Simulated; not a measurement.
Geometry optimisation of C2H6BNOS.

```yaml
crystal:
  periodic: [false, false, false]
  atoms:
    - {symbol: C, position_ang: [0.006216, -2.081443, -0.807804]}
    - {symbol: S, position_ang: [0.485278, -0.411025, -1.338516]}
    - {symbol: C, position_ang: [0.066222, 0.561482, 0.071792]}
    - {symbol: N, position_ang: [-0.450442, 0.196452, 1.199609]}
    - {symbol: B, position_ang: [0.358712, 2.139384, -0.026083]}
    - {symbol: O, position_ang: [0.019254, 2.818748, 1.084252]}
    - {symbol: H, position_ang: [-1.082284, -2.140856, -0.604228]}
    - {symbol: H, position_ang: [0.250933, -2.763769, -1.642994]}
    - {symbol: H, position_ang: [0.577464, -2.395356, 0.089430]}
    - {symbol: H, position_ang: [-0.342866, 2.124891, 1.704267]}
    - {symbol: H, position_ang: [-0.649262, -0.813606, 1.290419]}
    - {symbol: H, position_ang: [0.837676, 2.709900, -0.985944]}
basis:
  gaussian: {orbitals: def2-TZVP}
hamiltonian: {xc: pbe0, dispersion: d4}
relax: {f_tol: 0.005, max_steps: 150}
```

```sh
$ dft run in.yaml --threads 4 --pin off --events-out ev --progress --plain --max-ram 10444MiB
```

It prints (some lines left out):

```
Functional definition: PBE0
mean field -17213.07959708 eV, -632.5690077483 hartree, gradient 2.7e-5 eV, S^2 0.000000; 0 other end points of the search recorded, 0 dependent functions left out
relax step   1: F+E_penalty+E_count = -17213.31060622 eV  Δ(F+E_penalty+E_count) = +0.000e0 eV  max|allowed force component| = 9.946e-1 eV/Å  Δτ_max = 0.0000 Å  (31 SCF iters, accepted)
mean field -17213.13589600 eV, -632.5710766954 hartree, gradient 1.5e-5 eV, S^2 0.000000; 0 other end points of the search recorded, 0 dependent functions left out
relax step   2: F+E_penalty+E_count = -17213.36792573 eV  Δ(F+E_penalty+E_count) = -5.732e-2 eV  max|allowed force component| = 4.140e-1 eV/Å  Δτ_max = 0.0342 Å  (35 SCF iters, accepted)
mean field -17213.14522150 eV, -632.5714194011 hartree, gradient 1.5e-5 eV, S^2 0.000000; 0 other end points of the search recorded, 0 dependent functions left out
relax step   3: F+E_penalty+E_count = -17213.37782078 eV  Δ(F+E_penalty+E_count) = -9.895e-3 eV  max|allowed force component| = 8.446e-2 eV/Å  Δτ_max = 0.0251 Å  (35 SCF iters, accepted)
mean field -17213.14699354 eV, -632.5714845227 hartree, gradient 1.5e-5 eV, S^2 0.000000; 0 other end points of the search recorded, 0 dependent functions left out
relax step   4: F+E_penalty+E_count = -17213.37943613 eV  Δ(F+E_penalty+E_count) = -1.615e-3 eV  max|allowed force component| = 8.134e-2 eV/Å  Δτ_max = 0.0368 Å  (33 SCF iters, accepted)
mean field -17213.14738152 eV, -632.5714987807 hartree, gradient 1.5e-5 eV, S^2 0.000000; 0 other end points of the search recorded, 0 dependent functions left out
relax step   5: F+E_penalty+E_count = -17213.37978421 eV  Δ(F+E_penalty+E_count) = -3.481e-4 eV  max|allowed force component| = 5.242e-2 eV/Å  Δτ_max = 0.0165 Å  (34 SCF iters, accepted)
mean field -17213.14763004 eV, -632.5715079134 hartree, gradient 1.5e-5 eV, S^2 0.000000; 0 other end points of the search recorded, 0 dependent functions left out
relax step   6: F+E_penalty+E_count = -17213.37997484 eV  Δ(F+E_penalty+E_count) = -1.906e-4 eV  max|allowed force component| = 2.380e-2 eV/Å  Δτ_max = 0.0044 Å  (34 SCF iters, accepted)
mean field -17213.14773824 eV, -632.5715118897 hartree, gradient 1.5e-5 eV, S^2 0.000000; 0 other end points of the search recorded, 0 dependent functions left out
relax step   7: F+E_penalty+E_count = -17213.38004480 eV  Δ(F+E_penalty+E_count) = -6.996e-5 eV  max|allowed force component| = 6.593e-3 eV/Å  Δτ_max = 0.0026 Å  (36 SCF iters, accepted)
mean field -17213.14772785 eV, -632.5715115078 hartree, gradient 1.5e-5 eV, S^2 0.000000; 0 other end points of the search recorded, 0 dependent functions left out
relax step   8: F+E_penalty+E_count = -17213.38005236 eV  Δ(F+E_penalty+E_count) = -7.563e-6 eV  max|allowed force component| = 2.751e-3 eV/Å  Δτ_max = 0.0013 Å  (36 SCF iters, accepted)
mean field -17213.14772785 eV, -632.5715115078 hartree, gradient 1.5e-5 eV, S^2 0.000000; 1 other end points of the search recorded, 0 dependent functions left out
Total energy: -17213.38008397 eV, -632.5800504377 hartree
Atom 0 at     0.009298    -2.063062    -0.805823 Å, force     0.000266    -0.000564    -0.000876 eV/Å
Atom 1 at     0.478734    -0.409092    -1.310398 Å, force     0.000135     0.000200    -0.000428 eV/Å
Atom 2 at     0.057918     0.542910     0.089619 Å, force    -0.001205    -0.002751     0.001797 eV/Å
Atom 3 at    -0.454218     0.157845     1.192214 Å, force     0.001219     0.002433    -0.001825 eV/Å
Atom 4 at     0.351546     2.107740    -0.018843 Å, force     0.000064     0.000066    -0.000046 eV/Å
Atom 5 at     0.025770     2.826989     1.059531 Å, force    -0.000209     0.000072     0.000378 eV/Å
Atom 6 at    -1.061364    -2.122414    -0.601634 Å, force    -0.000037     0.000182     0.000274 eV/Å
Atom 7 at     0.244885    -2.723863    -1.639439 Å, force    -0.000038     0.000518     0.000385 eV/Å
Atom 8 at     0.578631    -2.383347     0.068712 Å, force    -0.000193     0.000143     0.000215 eV/Å
Atom 9 at    -0.343117     2.217379     1.724807 Å, force     0.000063     0.000362    -0.000209 eV/Å
Atom 10 at    -0.638859    -0.841991     1.254231 Å, force    -0.000059    -0.000753     0.000101 eV/Å
Atom 11 at     0.827676     2.635707    -0.978777 Å, force    -0.000004     0.000092     0.000233 eV/Å
Dipole moment:    -0.082921    -0.730819    -0.081678 e Å
```

Run time 31 s (4 threads of an Arm Neoverse V2 on a shared host); peak host memory 0.64 GiB.
